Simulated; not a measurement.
Reactions of CH8FNOSi2, SMILES `C[SiH](F)N[SiH2]O`.

Isolated molecules relaxed with PBE0-D4/def2-TZVP; ΔE leaves out vibrations. CBS: MP2 limit from def2 TZ/QZ plus the TZ coupled-cluster correction, frozen cores. This one scheme is used for every species. Functionals use def2-TZVPP. For As, Ge, Se outer-core shells are correlated without core-valence functions, which leaves a few kJ/mol of doubt a bond. Scalar relativity is left out up to krypton. Each species was taken in one conformer, which may not be the lowest.

| reaction | B2PLYP (eV) | CCSD/CBS(def2) (eV) | PBE0-D4 (eV) | CCSD(T)/CBS(def2) (eV) |
| --- | --- | --- | --- | --- |
| `C[SiH](F)N[SiH2]O` + `CF` → `O[SiH2]F` + `CN[SiH](C)F` | -0.96 | -0.97 | -0.89 | -0.95 |
| `C[SiH](F)N[SiH2]O` + `O[SiH](O)O` → `O[SiH2]O` + `C[SiH](F)N[SiH](O)O` | 0.02 | 0.04 | 0.04 | 0.03 |
| `C[SiH](F)N[SiH2]O` + `F[SiH2][SiH2]S` → `O[SiH2][SiH2]S` + `C[SiH](F)N[SiH2]F` | -0.07 | -0.06 | -0.06 | -0.06 |
| `C[SiH](F)N[SiH2]O` + `F[SiH2]SS` → `O[SiH2]SS` + `C[SiH](F)N[SiH2]F` | -0.10 | -0.09 | -0.07 | -0.08 |
| `C[SiH](F)N[SiH2]O` + `[SiH3]C[AsH2]` → `O[SiH2]C[AsH2]` + `C[SiH](F)N[SiH3]` | 0.16 | 0.17 | 0.18 | 0.17 |
| `C[SiH](F)N[SiH2]O` + H–F → `C[SiH](F)N[SiH2]F` + H₂O | -0.50 | -0.48 | -0.43 | -0.46 |
| `C[SiH](F)N[SiH2]O` + `Cl[CH2][GeH3]` → `C[SiH](F)N[SiH3]` + `O[CH](Cl)[GeH3]` | 1.96 | 2.02 | 1.88 | 1.99 |
| `C[SiH](F)N[SiH2]O` + `OCC(O)O` → `C[SiH](F)N[SiH](O)O` + `OCCO` | -1.53 | -1.55 | -1.44 | -1.53 |
| `C[SiH](F)N[SiH2]O` + `O=C[SiH2]Cl` → `C[SiH](F)[SiH2]Cl` + `O=CN[SiH2]O` | 0.20 | 0.29 | 0.02 | 0.27 |
| `C[SiH](F)N[SiH2]O` + `N[SiH2][SeH]` → `C[SiH](F)[SeH]` + `N[SiH2]N[SiH2]O` | 0.11 | 0.11 | 0.13 | 0.11 |

Largest T1 diagnostic: 0.015, for `O=CN[SiH2]O`.

Wall times of runs on species here (2 to 15 atoms): PBE0-D4/def2-TZVPP single point (27 runs), 0.15 to 7.5 s each on 2 to 4 threads, plus one NVIDIA H100 GPU for 3 of the runs; PBE0-D4/def2-TZVP vibrational analysis (19 runs), 0.8 s to 3.5 min each on 2 to 4 threads, plus one NVIDIA H100 GPU for one of the runs. They ran on various AMD EPYC, Arm Neoverse and Intel Xeon processors (where recorded). Some hosts and some GPUs were shared, and the program was a development build.
